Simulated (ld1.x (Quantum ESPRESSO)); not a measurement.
# Pseudopotential generation for Ag: ultrasoft, LDA (PZ), scalar-relativistic.

ld1.x (Quantum ESPRESSO) 7.5 was run on this input:

```
&input
   title='Ag', zed=47., rel=1, dft='PZ', iswitch=3,
   config='[Kr] 4d10 5s0 5p1',
   nld=3, rlderiv=2.50, eminld=-6.0, emaxld=5.0, deld=0.02
 /
 &inputp
   pseudotype=3, tm=.true., lloc=-2, rcloc=1.75,
   nlcc=.true., new_core_ps=.true.,
   which_augfun='PSQ', rmatch_augfun_nc=.true.,
   file_pseudopw='Ag.UPF', file_wfcaegen='ae.wfc', file_wfcncgen='nc.wfc', file_beta='beta', file_chi='chi', file_wfcusgen='us.wfc'
 /
6
5S  1  0   0.00   0.00  1.80  1.95  0.0
5S  1  0   0.00   0.40  1.80  1.95  0.0
4P  2  1   6.00   0.00  1.35  1.85  0.0
5P  3  1   1.00   0.00  1.35  1.85  0.0
4D  3  2  10.00   0.00  1.75  2.30  0.0
4D  3  2   0.00  -0.25  1.75  2.30  0.0
 &test
   configts(1)='4p6 4d10 5s0 5p1'
 /
```

Command:

```bash
ld1.x < Ag.in > Ag.out
```

Resulting log (shortened: banner, matrices, multipoles, cross overlaps and the repeated all-electron block are left out):

```
Program LD1 v.7.5
     --------------------------- All-electron run ----------------------------

     Ag
     scalar relativistic calculation

     atomic number is 47.00
     dft =PZ   lsd =0 sic =0 latt =0  beta=0.20 tr2=1.0E-14
     Exchange-correlation= PZ
                           (   1   1   0   0   0   0   0)
     mesh =1237 r(mesh) =  99.46963 a.u. xmin = -7.00 dx = 0.01250
     1 Ry =  13.60569312 eV, c = 137.03599908

     n l     nl                  e(Ry)          e(Ha)          e(eV)
     1 0     1S 1( 2.00)     -1859.5854      -929.7927    -25300.9485
     2 0     2S 1( 2.00)      -273.9834      -136.9917     -3727.7334
     2 1     2P 1( 6.00)      -245.9324      -122.9662     -3346.0814
     3 0     3S 1( 2.00)       -50.3090       -25.1545      -684.4888
     3 1     3P 1( 6.00)       -41.0953       -20.5477      -559.1304
     4 0     4S 1( 2.00)        -7.1326        -3.5663       -97.0437
     4 1     4P 1( 6.00)        -4.4574        -2.2287       -60.6465
     3 2     3D 1(10.00)       -26.5188       -13.2594      -360.8066
     4 2     4D 1(10.00)        -0.7050        -0.3525        -9.5923
     5 0     5S 1( 0.00)        -0.4452        -0.2226        -6.0576
     5 1     5P 1( 1.00)        -0.1365        -0.0682        -1.8565

     final scf error:  5.3E-15 reached in  26 iterations

     Etot =  -10621.969258 Ry,   -5310.984629 Ha, -144519.254088 eV

     Ekin =   11032.177438 Ry,    5516.088719 Ha,  150100.420699 eV
     Encl =  -25678.610468 Ry,  -12839.305234 Ha, -349375.293857 eV
     Eh   =    4312.575083 Ry,    2156.287542 Ha,   58675.573151 eV
     Exc  =    -288.111311 Ry,    -144.055655 Ha,   -3919.954080 eV

     normalization and overlap integrals

     s(1S/1S) =  1.000000  <r> =   0.0311  <r2> =    0.0013  r(max) =   0.0202
     s(2S/2S) =  1.000000  <r> =   0.1351  <r2> =    0.0215  r(max) =   0.1136
     s(2P/2P) =  1.000000  <r> =   0.1177  <r2> =    0.0169  r(max) =   0.0907
     s(3S/3S) =  1.000000  <r> =   0.3692  <r2> =    0.1559  r(max) =   0.3328
     s(3P/3P) =  1.000000  <r> =   0.3681  <r2> =    0.1574  r(max) =   0.3246
     s(4S/4S) =  1.000000  <r> =   0.9114  <r2> =    0.9425  r(max) =   0.8186
     s(4P/4P) =  1.000000  <r> =   1.0005  <r2> =    1.1497  r(max) =   0.8714
     s(3D/3D) =  1.000000  <r> =   0.3460  <r2> =    0.1427  r(max) =   0.2725
     s(4D/4D) =  1.000000  <r> =   1.4050  <r2> =    2.4442  r(max) =   1.0381
     s(5S/5S) =  1.000000  <r> =   3.0090  <r2> =   10.4951  r(max) =   2.4287
     s(5P/5P) =  1.000000  <r> =   4.5964  <r2> =   25.2035  r(max) =   3.4465

     ------------------------ End of All-electron run ------------------------

     --------------------- Generating US pseudopotential ---------------------

      Generating local potential from pseudized AE potential:
      Matching radius rcloc =   1.7500
      Enforcing V''(0)=0 (lloc=-2)

      Local pseudo, rcloc= 1.733 Estimated cut-off energy=    10.83 Ry

      Computing core charge for nlcc:

       r > 0.61 : true rho core
      Core charge pseudized with two Bessel functions
      Integrated core pseudo-charge :  16.58
      Wfc-us  5S rcutus= 1.964  Estimated cut-off energy=    31.05 Ry
      Wfc-us  5S rcutus= 1.964  Estimated cut-off energy=    11.49 Ry
      Wfc-us  4P rcutus= 1.868  Estimated cut-off energy=    25.10 Ry
      Wfc-us  5P rcutus= 1.868  Estimated cut-off energy=    47.07 Ry
      Wfc-us  4D rcutus= 2.282  Estimated cut-off energy=    22.83 Ry
      Wfc-us  4D rcutus= 2.282  Estimated cut-off energy=    32.74 Ry

     Q pseudized with Bessel functions
     Expected ecutrho=     175.4551 due to l1=  1   l2=  1

     ------------------- End of pseudopotential generation -------------------

     Computing logarithmic derivative in   2.50583

       Warning: n=1, l=0 expected 0 nodes, found 1
       Setting wfc to zero for this iteration
       (This warning will only be printed once per wavefunction)

       Zero norm: self consistency problem; state:  3 (l=  0, j=0.0)
     Computing logarithmic derivative in   2.50583
     Computing the partial wave expansion
     R is outside the sphere for l=    0 j= 0.00
     R is outside the sphere for l=    0 j= 0.00
     R is outside the sphere for l=    1 j= 0.00
     R is outside the sphere for l=    1 j= 0.00
     R is outside the sphere for l=    2 j= 0.00
     R is outside the sphere for l=    2 j= 0.00

     ---------------------- Testing the pseudopotential ----------------------

     Ag
     scalar relativistic calculation

     atomic number is 47.00   valence charge is 17.00
     dft =PZ   lsd =0 sic =0 latt =0  beta=0.20 tr2=1.0E-14
     mesh =1237 r(mesh) =  99.46963 xmin = -7.00 dx = 0.01250

     n l     nl             e AE (Ry)        e PS (Ry)    De AE-PS (Ry)
     2 1     4P   1( 6.00)       -4.45744       -4.45743       -0.00000
     3 2     4D   1(10.00)       -0.70502       -0.70502       -0.00000
     1 0     5S   1( 0.00)       -0.44523       -0.44523        0.00000
     3 1     5P   1( 1.00)       -0.13645       -0.13645       -0.00001

     eps = 3.8E-15  iter =  9

     Etot =  -10621.969258 Ry,   -5310.984629 Ha, -144519.254088 eV
     Etotps =  -290.262399 Ry,    -145.131199 Ha,   -3949.221119 eV

     Ekin =      36.579076 Ry,      18.289538 Ha,     497.683683 eV
     Encl =    -432.257029 Ry,    -216.128515 Ha,   -5881.156494 eV
     Ehrt =     195.962051 Ry,      97.981025 Ha,    2666.199526 eV
     Ecxc =     -94.786640 Ry,     -47.393320 Ha,   -1289.637938 eV
     (Ecc =     -65.479710 Ry,     -32.739855 Ha,    -890.896840 eV)
     Epseu=       4.240144 Ry,       2.120072 Ha,      57.690104 eV

     ---------------------- End of pseudopotential test ----------------------
```

The ghost test of this file was not conclusive. Its overlap operator is not positive definite in a basis up to 400 Ry (lowest eigenvalue s -0.05), so the file is unfit for use: the generalised eigenproblem breaks down once the basis is large enough, and its test numbers describe a broken file.

Generation and configuration tests took about 2.6 s on one core of a shared server CPU.
